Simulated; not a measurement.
C3H9NSi, singlet: a relaxation.

in.yaml

```yaml
crystal:
  periodic: [false, false, false]
  atoms:
    - {symbol: Si, position_ang: [-1.477622, -0.229648, 1.296913]}
    - {symbol: C, position_ang: [0.541259, -0.962121, 0.547108]}
    - {symbol: H, position_ang: [-2.708475, -0.580335, 0.541195]}
    - {symbol: H, position_ang: [-1.432967, -1.316755, 2.338252]}
    - {symbol: H, position_ang: [-1.557159, 0.993149, 2.138053]}
    - {symbol: N, position_ang: [-0.852319, 0.902964, -0.264011]}
    - {symbol: C, position_ang: [0.202376, 0.604713, -0.735950]}
    - {symbol: C, position_ang: [1.220052, 0.885855, -1.749348]}
    - {symbol: H, position_ang: [-0.232020, -1.293803, -0.129383]}
    - {symbol: H, position_ang: [1.162123, -1.788091, 0.900340]}
    - {symbol: H, position_ang: [0.684723, -0.065506, 1.130089]}
    - {symbol: H, position_ang: [0.922924, 1.749642, -2.347941]}
    - {symbol: H, position_ang: [2.179219, 1.083095, -1.268533]}
    - {symbol: H, position_ang: [1.347886, 0.016941, -2.396886]}
basis:
  gaussian: {orbitals: def2-SVP}
hamiltonian: {xc: {name: CAM-B3LYP}, dispersion: d4}
relax: {f_tol: 0.03, max_steps: 60, escape_saddle: true}
```

Launched with

```bash
dft run in.yaml --threads 8 --pin off --events-out ev --progress --plain --max-ram 19148MiB
```

What the program printed:

```
Error: invalid value for `relax.escape_saddle`: a Gaussian basis doesn't support `true`; leave it out, and run phonons on the result
```

Time: 0.05 s of wall clock on 8 CPU threads of an Intel Xeon Platinum 8488C; the host was shared. Peak host memory: 0.65 GiB.


The program refused the input.